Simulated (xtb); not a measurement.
CH₃OS, charge -1, singlet, from a rough starting geometry (a state made from the parent by changing its charge); xtb with GFN2-xTB.

Input for xtb:
```
$ xtb mol.xyz --gfn 2 --chrg -1 --opt vtight --json

# file mol.xyz
6

C     -0.59013182     0.01396845     0.00866513
S      1.08241571    -0.82982361    -0.19379963
O      2.09754292     0.28772603     0.05729770
H     -0.72826407     0.29281196     1.04627288
H     -1.29125608    -0.67765383    -0.29403364
H     -0.55170200     0.92814179    -0.59934585
```

### Question
Predict the main parts of the log of this xtb run.

### Answer

```
   ID    Z sym.   atoms
    1    6 C      1
    2   16 S      2
    3    8 O      3
    4    1 H      4-6

           -------------------------------------------------
          |                Calculation Setup                |
           -------------------------------------------------

           -------------------------------------------------
          |                 G F N 2 - x T B                 |
           -------------------------------------------------

          ...................................................
          :                      SETUP                      :
          :.................................................:
          :  # basis functions                  21          :
          :  # atomic orbitals                  20          :
          :  # shells                           10          :
          :  # electrons                        20          :
          :  max. iterations                   250          :
          :  Hamiltonian                  GFN2-xTB          :
          :  restarted?                      false          :
          :  GBSA solvation                  false          :
          :  PC potential                    false          :
          :  electronic temp.          300.0000000     K    :
          :  accuracy                    1.0000000          :
          :  -> integral cutoff          0.2500000E+02      :
          :  -> integral neglect         0.1000000E-07      :
          :  -> SCF convergence          0.1000000E-05 Eh   :
          :  -> wf. convergence          0.1000000E-03 e    :
          :  Broyden damping             0.4000000          :
          :  net charge                         -1          :
          :  unpaired electrons                  0          :
          ...................................................

 iter      E             dE          RMSdq      gap      omega  full diag
   1    -11.1502896 -0.111503E+02  0.696E+00    4.49       0.0  T
   2    -11.2144570 -0.641674E-01  0.430E+00    3.43       1.0  T
   3    -11.2205610 -0.610393E-02  0.184E+00    3.52       1.0  T
   4    -11.2213443 -0.783352E-03  0.491E-01    3.34       1.0  T
   5    -11.2213689 -0.246327E-04  0.148E-01    3.37       1.0  T
   6    -11.2213914 -0.225041E-04  0.100E-01    3.35       1.0  T
   7    -11.2213925 -0.105351E-05  0.679E-02    3.35       1.0  T
   8    -11.2213981 -0.561973E-05  0.141E-02    3.35       2.9  T
   9    -11.2213984 -0.290196E-06  0.134E-03    3.35      30.5  T
  10    -11.2213984 -0.210107E-10  0.508E-04    3.35      80.4  T
  11    -11.2213984 -0.224663E-09  0.223E-04    3.35     183.1  T

   *** convergence criteria satisfied after 11 iterations ***

         :::::::::::::::::::::::::::::::::::::::::::::::::::::
         ::                     SUMMARY                     ::
         :::::::::::::::::::::::::::::::::::::::::::::::::::::
         :: total energy             -11.146396316263 Eh    ::
         :: gradient norm              0.063681958597 Eh/a0 ::
         :: HOMO-LUMO gap              3.352309358592 eV    ::
         ::.................................................::
         :: SCC energy               -11.221398279262 Eh    ::
         :: -> isotropic ES            0.177253654281 Eh    ::
         :: -> anisotropic ES         -0.004592098544 Eh    ::
         :: -> anisotropic XC          0.003400678063 Eh    ::
         :: -> dispersion             -0.002854678235 Eh    ::
         :: repulsion energy           0.075001963000 Eh    ::
         :: add. restraining           0.000000000000 Eh    ::
         :: total charge              -1.000000000000 e     ::
         :::::::::::::::::::::::::::::::::::::::::::::::::::::

      -----------------------------------------------------------
     |                   =====================                   |
     |                        A N C O P T                        |
     |                   =====================                   |
     |               Approximate Normal Coordinate               |
     |                Rational Function Optimizer                |
      -----------------------------------------------------------
      -----------------------------------------------------------
     |                   =====================                   |
     |                        A N C O P T                        |
     |                   =====================                   |
     |               Approximate Normal Coordinate               |
     |                Rational Function Optimizer                |
      -----------------------------------------------------------

          ...................................................
          :                      SETUP                      :
          :.................................................:
          :   optimization level         verytight          :
          :   max. optcycles                   200          :
          :   ANC micro-cycles                  20          :
          :   degrees of freedom                12          :
          :.................................................:
          :   RF solver                   davidson          :
          :   write xtbopt.log                true          :
          :   linear?                        false          :
          :   energy convergence         0.1000000E-06 Eh   :
          :   grad. convergence          0.2000000E-03 Eh/α :
          :   maxmium RF displ.          1.0000000          :
          :   Hlow (freq-cutoff)         0.1000000E-01      :
          :   Hmax (freq-cutoff)         5.0000000          :
          :   S6 in model hess.         20.0000000          :
          ...................................................

generating ANC from exact Hessian ...
Using Lindh-Hessian (1995)
 Shifting diagonal of input Hessian by    0.0000000000000000
 Lowest  eigenvalues of input Hessian
[...]
 * total energy  :   -11.1463963 Eh     change       -0.7575807E-10 Eh
 * total energy  :   -11.1489976 Eh     change       -0.2601317E-02 Eh
 * total energy  :   -11.1494017 Eh     change       -0.4040269E-03 Eh
 * total energy  :   -11.1494593 Eh     change       -0.5761542E-04 Eh
 * total energy  :   -11.1494780 Eh     change       -0.1868718E-04 Eh
 * total energy  :   -11.1494863 Eh     change       -0.8353341E-05 Eh
 * total energy  :   -11.1494906 Eh     change       -0.4300610E-05 Eh
 * total energy  :   -11.1494959 Eh     change       -0.5254379E-05 Eh
 * total energy  :   -11.1494991 Eh     change       -0.3252137E-05 Eh
 * total energy  :   -11.1495002 Eh     change       -0.1112964E-05 Eh
 * total energy  :   -11.1495003 Eh     change       -0.3295902E-07 Eh
   *** GEOMETRY OPTIMIZATION CONVERGED AFTER 11 ITERATIONS ***
[...]
          :  -> integral neglect         0.1000000E-07      :
          :  -> SCF convergence          0.1000000E-05 Eh   :
          :  -> wf. convergence          0.1000000E-03 e    :
          :  Broyden damping             0.4000000          :
          :  net charge                         -1          :
          :  unpaired electrons                  0          :
          ...................................................

 iter      E             dE          RMSdq      gap      omega  full diag
   1    -11.2146562 -0.112147E+02  0.521E-05    3.54       0.0  T
   2    -11.2146562 -0.102496E-11  0.301E-05    3.54    1357.8  T
   3    -11.2146562 -0.103029E-12  0.161E-05    3.54    2537.8  T

   *** convergence criteria satisfied after 3 iterations ***

         :::::::::::::::::::::::::::::::::::::::::::::::::::::
         ::                     SUMMARY                     ::
         :::::::::::::::::::::::::::::::::::::::::::::::::::::
         :: total energy             -11.149500269172 Eh    ::
         :: gradient norm              0.000035370375 Eh/a0 ::
         :: HOMO-LUMO gap              3.542726164203 eV    ::
         ::.................................................::
         :: SCC energy               -11.214656119345 Eh    ::
         :: -> isotropic ES            0.177063505057 Eh    ::
         :: -> anisotropic ES         -0.003666976406 Eh    ::
         :: -> anisotropic XC          0.003533774509 Eh    ::
         :: -> dispersion             -0.002859283196 Eh    ::
         :: repulsion energy           0.065155850173 Eh    ::
         :: add. restraining           0.000000000000 Eh    ::
         :: total charge              -1.000000000000 e     ::
         :::::::::::::::::::::::::::::::::::::::::::::::::::::

           -------------------------------------------------
          |                Property Printout                |
           -------------------------------------------------

    * Orbital Energies and Occupations

         #    Occupation            Energy/Eh            Energy/eV
      -------------------------------------------------------------
         1        2.0000           -0.4734015             -12.8819
         2        2.0000           -0.4169281             -11.3452
         3        2.0000           -0.3738530             -10.1731
         4        2.0000           -0.3152428              -8.5782
         5        2.0000           -0.3136253              -8.5342
         6        2.0000           -0.2703149              -7.3556
         7        2.0000           -0.2237826              -6.0894
         8        2.0000           -0.2032726              -5.5313
         9        2.0000           -0.1502288              -4.0879
        10        2.0000           -0.0870488              -2.3687 (HOMO)
        11                          0.0431440               1.1740 (LUMO)
        12                          0.0911191               2.4795
        13                          0.2214968               6.0272
        14                          0.2741856               7.4610
        15                          0.3050015               8.2995
        16                          0.3100322               8.4364
        17                          0.4028091              10.9610
        18                          0.4083309              11.1112
        19                          0.4379391              11.9169
        20                          0.8776498              23.8821
      -------------------------------------------------------------
                  HL-Gap            0.1301928 Eh            3.5427 eV
             Fermi-level           -0.0219524 Eh           -0.5974 eV

     #   Z          covCN         q      C6AA      α(0)
     1   6 C        3.739    -0.021    21.038     6.545
     2  16 S        1.824    -0.356   156.615    21.064
     3   8 O        0.859    -0.588    25.815     6.812
     4   1 H        0.925    -0.010     3.229     2.810
     5   1 H        0.925    -0.016     3.356     2.865
     6   1 H        0.925    -0.010     3.229     2.810

 Mol. C6AA /au·bohr⁶  :        755.423520
 Mol. C8AA /au·bohr⁸  :      23501.667132
 Mol. α(0) /au        :         42.905681

Wiberg/Mayer (AO) data.
largest (>0.10) Wiberg bond orders for each atom

 ---------------------------------------------------------------------------
     #   Z sym  total        # sym  WBO       # sym  WBO       # sym  WBO
 ---------------------------------------------------------------------------
     1   6 C    3.992 --     5 H    0.992     6 H    0.990     4 H    0.990
                             2 S    0.946
     2  16 S    2.624 --     3 O    1.660     1 C    0.946
     3   8 O    1.747 --     2 S    1.660
     4   1 H    1.000 --     1 C    0.990
     5   1 H    1.000 --     1 C    0.992
     6   1 H    1.000 --     1 C    0.990
 ---------------------------------------------------------------------------

Topologies differ in total number of bonds
Writing topology from bond orders to xtbtopo.mol

molecular dipole:
                 x           y           z       tot (Debye)
 q only:       -3.028       0.250       0.018
   full:       -3.318       0.677       0.162       8.617
molecular quadrupole (traceless):
                xx          xy          yy          xz          yz          zz
 q only:      -10.770      -0.125       4.769      -0.434      -0.502       6.001
  q+dip:      -11.650       1.060       4.060      -0.077      -1.394       7.591
   full:      -10.851       0.840       4.077      -0.117      -1.063       6.774

optimized geometry written to: xtbopt.xyz

           -------------------------------------------------
          | TOTAL ENERGY              -11.149500269172 Eh   |
          | GRADIENT NORM               0.000035370375 Eh/α |
          | HOMO-LUMO GAP               3.542726164203 eV   |
           -------------------------------------------------

normal termination of xtb
```
